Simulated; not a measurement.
The numbers below are computed, except where a source is named.
Correlation energies from several functionals, in hartree. Species: Ca [Ar] 4s2; Rb4+ [Ar] 3d10 4s2 4p3; Cu [Ar] 3d10 4s1; Gd3+ [Xe] 4f7. Code: a radial shooting solver on a logarithmic mesh with Libxc functionals. Model: non-relativistic Kohn-Sham, exchange-only B88, spin-polarised, spherical densities, point nucleus. Every spin shell is full or empty, so the densities are truly spherical. Functionals are evaluated on that one density, not self-consistently.

functional        Ca     Rb4+       Cu     Gd3+
PW92         -1.5751  -3.1300  -2.5412  -6.1708
VWN5         -1.5821  -3.1449  -2.5534  -6.1973
Chachiyo     -1.5477  -3.0846  -2.5012  -6.0888
PBEsol      -0.89853  -1.8851  -1.5364  -3.9607
P86         -0.88778  -1.8767  -1.5224  -3.9706
PW91        -0.84505  -1.7952  -1.4538  -3.7938
AM05         -1.4311  -2.8964  -2.3380  -5.7838
revTPSS     -0.79760  -1.6712  -1.3642  -3.5527
SCAN        -0.77211  -1.6502  -1.3630  -3.5441
B95         -0.91024  -2.0129  -1.5965  -4.3600
Tao-Mo      -0.71539  -1.5750  -1.2751  -3.4233

Cost: 4 timed runs behind this took 0.23 to 0.41 s of wall time each, on one thread (processor not recorded).
